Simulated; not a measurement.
Exchange energies: the exact (Fock) value of the Kohn-Sham orbitals and density-functional approximations, as 100 (|E| - |E exact|)/|E exact|, negative where the magnitude is too small. Species: Al3+ [Ne]; Ne [Ne]; Eu [Xe] 4f7 6s2. Calculated with a radial shooting solver on a logarithmic mesh with Libxc functionals: non-relativistic Kohn-Sham, exchange-only LDA, spin-polarised, spherical densities, point nucleus. Every spin shell is full or empty, so the densities are truly spherical. Functionals are evaluated on that one density, not self-consistently.

| functional | Al3+ | Ne | Eu |
|---|---|---|---|
| exact (hartree) | -17.3460 | -11.9739 | -230.132 |
| LDA | -8.60 | -8.66 | -4.19 |
| PBE | -0.62 | -0.08 | -0.23 |
| PW91 | -0.21 | +0.32 | +0.18 |
| PW86 | +0.52 | +1.20 | -0.13 |
| WC | -1.77 | -1.39 | -0.58 |
| SOGGA | -3.79 | -3.49 | -1.89 |
| B86b | +0.05 | +0.61 | +0.16 |
| APBE | +0.57 | +1.19 | +0.44 |
| r2SCAN | +0.15 | +0.45 | -0.04 |
| Tao-Mo | -0.02 | +0.60 | -0.69 |
| MVS | -0.10 | +0.23 | +0.15 |

Timing: 3 timed runs behind this took 0.14 to 0.36 s of wall time each, on one thread (processor not recorded).
